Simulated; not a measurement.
Stepwise reaction of `O=C=[N][SnH]([F])[F]` with hydrogen, as a gas-phase model of exchange steps in deposition or etching. ΔE in kJ/mol.

Computed with an electronic-structure code on PBE0-D4/def2-TZVP structures; ΔE is electronic, products minus reactants. CBS: MP2 limit from def2 TZ/QZ plus the TZ coupled-cluster correction, frozen cores. This one scheme is used for every species. DFT in def2-TZVPP. B3LYP here is the variant with VWN-RPA as its local correlation; programs differ in this. def2 core potentials past Kr. For Sn outer-core shells are correlated without core-valence functions, which leaves a few kJ/mol of doubt a bond. One conformer a species, not always the lowest.

| step | reaction | PBE-D4 | B3LYP-D4 | ωB97M-V | CCSD(T)/CBS |
| --- | --- | --- | --- | --- | --- |
| 2 | `O=C=[N][SnH2][F]` + H₂ → `O=C=[N][SnH3]` + H–F | 40.9 | 43.0 | 39.2 | 38.9 |

(1) Give the row of step 1, `O=C=[N][SnH]([F])[F]` + H₂ → `O=C=[N][SnH2][F]` + H–F. (An estimate is asked.)

(2) By hand: ΔE of the 2 steps together at CCSD(T)/CBS.

## Answers

(1) Computed: 
| step | reaction | PBE-D4 | B3LYP-D4 | ωB97M-V | CCSD(T)/CBS |
| --- | --- | --- | --- | --- | --- |
| 1 | `O=C=[N][SnH]([F])[F]` + H₂ → `O=C=[N][SnH2][F]` + H–F | 35.1 | 35.8 | 33.4 | 33.5 |

(2) (33.5) + (38.9) = 72.4 kJ/mol, or 36.2 kJ/mol a step.

In ΔE each step is higher than the one before. All are uphill at CCSD(T)/CBS. PBE-D4 differs from CCSD(T)/CBS by 1.6 to 2.0 kJ/mol a step. Isolated molecules leave out the surface, adducts and barriers. Largest T1 diagnostic: 0.016.

Wall-clock times of runs on species here (2 to 7 atoms): PBE-D4/def2-TZVPP single point (5 runs), 0.1 to 2.6 s each on 2 to 4 threads; PBE0-D4/def2-TZVP vibrational analysis (5 runs), 0.15 to 58 s each on 2 to 4 threads, plus one NVIDIA H100 GPU for one of the runs. They ran on AMD EPYC 7R13 or Arm Neoverse V2 (where recorded). Some hosts and some GPUs were shared, and the program was a development build.
